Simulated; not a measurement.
Reactions of `O[SiH2][GeH2][OH]`.

Program: an electronic-structure code. Geometries: PBE0-D4/def2-TZVP. ΔE: electronic, gas phase. CCSD(T)/CBS adds triple-zeta CCSD(T) − MP2 to the extrapolated MP2 energy (def2 sets, frozen cores). This one scheme is used for every species, atoms too. Double bonds are as drawn, so ΔE can hold a change between cis and trans. Functionals use def2-TZVPP. B3LYP here is the variant with VWN-RPA as its local correlation; programs differ in this. No spin–orbit coupling; open shells (•) take unrestricted orbitals. Spin–orbit coupling would lower the free atoms: a little for O, Si; clearly for Ge. For Ge outer-core shells are correlated without core-valence functions, so the limit isn't a true one: a few kJ/mol of doubt a bond, and 10 to 20 or more in all where bonds break to atoms. Scalar relativity is left out up to krypton. One conformer a species, not always the lowest.

```csv
reaction,B3LYP-D4 (kJ/mol),CCSD/CBS(def2) (kJ/mol),ωB97M-V (kJ/mol),HF/CBS(def2) (kJ/mol)
`O[SiH2][GeH2][OH]` → `[OH][GeH]` + silanol,89,101,95,84
`O[SiH2][GeH2][OH]` + `FC([SiH3])Cl` → `O[SiH2]C([SiH3])Cl` + `[OH][GeH2][F]`,-168,-180,-177,-185
`O[SiH2][GeH2][OH]` + H₂ → `[OH][GeH2][SiH3]` + H₂O,59,54,58,54
`O[SiH2][GeH2][OH]` + CH₄ → `C[SiH2][GeH2][OH]` + H₂O,88,84,85,104
`O[SiH2][GeH2][OH]` → Ge• + 6 H• + 2 O• + Si•,3190,3192,3203,2276
`O[SiH2][GeH2][OH]` + `NC[SiH2]F` → `N[CH2][GeH2][OH]` + `O[SiH2][SiH2]F`,31,28,34,29
`O[SiH2][GeH2][OH]` + `C[SiH](F)P` → `O[SiH2][GeH2][F]` + `C[SiH](O)P`,2,8,2,9
`O[SiH2][GeH2][OH]` + `[OH]`• → `O[SiH][GeH2][OH]`• + H₂O,-135,-131,-133,-52
`O[SiH2][GeH2][OH]` → `[OH][GeH3]` + `O[SiH]`,183,187,178,173
`O[SiH2][GeH2][OH]` + `C=C/C=C\O` → `O/C=C/[SiH2]O` + `C=[CH][GeH2][OH]`,-5,-18,-20,-23
```

Question: Give the CCSD(T)/CBS values in the same order. (An estimate is asked.)

Answer: the program gave: 103, -181, 55, 82, 3235, 28, 7, -139, 188, -17 kJ/mol.

Largest T1 diagnostic: 0.016, for `O[SiH]`.

Wall times of runs on species here (2 to 12 atoms): PBE0-D4/def2-TZVPP single point (24 runs), 0.05 to 11 s each on 2 to 4 threads; B3LYP-D4/def2-TZVPP single point (24 runs), 0.1 to 14 s each on 2 to 4 threads; PBE0-D4/def2-TZVP relaxation (24 runs), 0.15 s to 4 min each on 2 to 4 threads, plus one NVIDIA H100 GPU for 2 of the runs; PBE0-D4/def2-TZVP vibrational analysis (16 runs), 0.15 s to 5.6 min each on 2 to 4 threads. They ran on various AMD EPYC, Arm Neoverse and Intel Xeon processors (where recorded). Some hosts and some GPUs were shared, so the times are rough. The program was a development build.
